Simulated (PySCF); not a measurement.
Species: In6P6 cluster started as a hexagonal prism, charge 0, multiplicity 1, gas phase. Level: CAM-B3LYP-D3(BJ)/def2-SVP // PBE0-D3(BJ)/def2-SVP (PySCF). The multiplicity was assumed; other spin states weren't computed. def2 core potentials replace the inner electrons of In. The geometry has D3d symmetry (within 0.05 Å) and had no frequency check at the DFT level, so a distortion to lower symmetry isn't ruled out. 1 Ha = 27.2114 eV.

Relaxed geometry of the parent:
```xyz
12

In     2.1069    -0.0039     1.1603
P      1.3896     2.4063     1.4132
In    -1.0566     1.8252     1.1571
P     -2.7863    -0.0016     1.3977
In    -1.0589    -1.8293     1.1489
P      1.3867    -2.4144     1.4021
P      2.7864     0.0015    -1.3976
In     1.0587     1.8291    -1.1490
P     -1.3868     2.4145    -1.4021
In    -2.1065     0.0039    -1.1604
P     -1.3897    -2.4065    -1.4130
In     1.0565    -1.8250    -1.1574
```

| state (all at the geometry of the parent) | total energy (Ha) |
|---|---|
| parent, N electrons | -3188.44238 |
| N − 1 electrons | -3188.17417 |
| N + 1 electrons | -3188.55107 |

The lowest singlet excitation (Tamm–Dancoff, same level and geometry) is 0.97 eV; the HOMO lies at -6.84 eV against the vacuum level. Excitations are Tamm–Dancoff values on a coarser integration grid. The basis has no diffuse functions, so Rydberg states are missing or too high.

Q: Work out the vertical ionisation energy, the vertical electron affinity and the fundamental gap. How much is the lowest singlet exciton bound, and how far is −ε(HOMO) from the ionisation energy?

A: IE = E(N − 1) − E(N) = 0.26821 Ha = 7.30 eV. EA = E(N) − E(N + 1) = 0.10869 Ha = 2.96 eV. Both are measured against an electron at rest far away. Fundamental gap IE − EA = 4.34 eV. The basis has no diffuse functions, which puts the anion too high, so the affinity is too small and the gap too large. Exciton binding = fundamental gap − S1 = 4.34 − 0.97 = 3.37 eV for the lone molecule; screening in a film lowers it. IE − (−ε(HOMO)) = 7.30 − 6.84 = 0.46 eV, which is zero for the exact functional.
